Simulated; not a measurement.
Isolated molecules relaxed with PBE0-D4/def2-TZVP; ΔE leaves out vibrations. CBS: MP2 limit from def2 TZ/QZ plus the TZ coupled-cluster correction, frozen cores. This one scheme is used for every species. Functionals use def2-TZVPP. B3LYP here is the variant with VWN-RPA as its local correlation; programs differ in this. For Br outer-core shells are correlated without core-valence functions, which leaves a few kJ/mol of doubt a bond. Scalar relativity is left out up to krypton. One conformer a species, not always the lowest.

`S=C[SiH2]Br` + `BOC` → `BOC[SiH2]Br` + `C=S`  (formal exchange of groups at the Si–C bond)

Q: Is it downhill or uphill in electronic energy at CCSD(T)/CBS, and by how much? (Estimate.)

A: The calculation gave: Uphill: ΔE = +3.5 kcal/mol.

Q: What do these levels give: PBE0-D4, B3LYP-D4, B2PLYP, PBE, r2SCAN, HF/def2-TZVPP, SCS-MP2/def2-TZVPP, CCSD/def2-TZVPP, CCSD(T)/def2-TZVPP, MP2/def2-QZVPP, SCS-MP2/def2-QZVPP, CCSD/CBS(def2)? (An estimate is asked.)

A: Computed: PBE0-D4 3.5, B3LYP-D4 3.4, B2PLYP 4.2, PBE 4.4, r2SCAN 4.0, HF/def2-TZVPP 3.5, SCS-MP2/def2-TZVPP 4.1, CCSD/def2-TZVPP 3.1, CCSD(T)/def2-TZVPP 3.3, MP2/def2-QZVPP 4.3, SCS-MP2/def2-QZVPP 4.2, CCSD/CBS(def2) 3.3 kcal/mol.

Largest T1 diagnostic among the species: 0.016.

The D4 term adds −0.8 kcal/mol with B3LYP and −0.5 kcal/mol with PBE0; it sums over pairs of atoms, weighted by their polarisabilities, and B3LYP, whose exchange is more repulsive, gets the larger term.

Wall-clock times of runs on species here (4 to 11 atoms): PBE0-D4/def2-TZVPP single point (4 runs), 0.6 to 5.5 s each on 2 to 4 threads; MP2/def2-QZVPP single point (3 runs), 5 to 38 s each on 2 to 4 threads; CCSD(T)/def2-QZVPP single point, 19 s on 2 threads; CCSD(T)/def2-TZVPP single point (4 runs), 1.8 s to 2.4 min each on 2 to 4 threads. They ran on AMD EPYC 9R45 or Arm Neoverse V1. The hosts were shared, and the program was a development build.
